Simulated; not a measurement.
Reactions of `N[SiH](F)Cl`.

Gas-phase electronic energies from the program, PBE0-D4/def2-TZVP geometries. CCSD(T)/CBS adds triple-zeta CCSD(T) − MP2 to the extrapolated MP2 energy (def2 sets, frozen cores). This one scheme is used for every species, atoms too. DFT in def2-TZVPP. No spin–orbit coupling; open shells (•) take unrestricted orbitals. Each species was taken in one conformer, which may not be the lowest.

| reaction | ωB97X-V (kJ/mol) | ωB97M-V (kJ/mol) | r2SCAN-D4 (kJ/mol) | PBE-D4 (kJ/mol) |
| --- | --- | --- | --- | --- |
| `N[SiH](F)Cl` + `[CH3]`• → `[NH][SiH](F)Cl`• + CH₄ | 31 | 34 | 35 | 29 |
| `N[SiH](F)Cl` + `N[SiH](S)Cl` → `N[Si@H](F)S[Si@@H](N)Cl` + HCl | 40 | 39 | 38 | 33 |
| `N[SiH](F)Cl` + `OCF` → `N[SiH](F)OCF` + HCl | -2 | -1 | 0 | 7 |
| `N[SiH](F)Cl` + CH₃OH → `CO[SiH](N)Cl` + H–F | 42 | 41 | 42 | 39 |
| `N[SiH](F)Cl` + H• → `N[Si](F)Cl`• + H₂ | -30 | -31 | -54 | -50 |
| `N[SiH](F)Cl` → `F[Si]Cl` + NH₃ | 227 | 209 | 231 | 199 |
| `N[SiH](F)Cl` + `O[SiH3]` → `N[SiH](Cl)O[SiH3]` + H–F | 25 | 25 | 26 | 24 |
| `N[SiH](F)Cl` → HCl + `N[Si]F` | 248 | 233 | 254 | 227 |
| `N[SiH](F)Cl` → H• + `N[Si](F)Cl`• | 420 | 424 | 397 | 388 |
| `N[SiH](F)Cl` + `N[SiH2]S` → `N[SiH2]S[SiH](N)Cl` + H–F | 76 | 73 | 72 | 57 |

Q: Give the CCSD(T)/CBS values in the same order. (Estimate.)

A: The calculation gave: 40, 38, -4, 37, -36, 219, 18, 241, 425, 69 kJ/mol.

Largest T1 diagnostic: 0.014, for `F[Si]Cl`.

Wall times of runs on species here (2 to 13 atoms): PBE0-D4/def2-TZVPP single point (21 runs), 0.05 to 12 s each on 2 to 4 threads, plus one NVIDIA H100 GPU for 3 of the runs; PBE0-D4/def2-TZVP vibrational analysis (18 runs), 0.15 s to 2.7 min each on 2 to 4 threads, plus one NVIDIA H100 GPU for one of the runs. They ran on various AMD EPYC and Arm Neoverse processors (where recorded). Some hosts and some GPUs were shared with other jobs. The program was a development build.
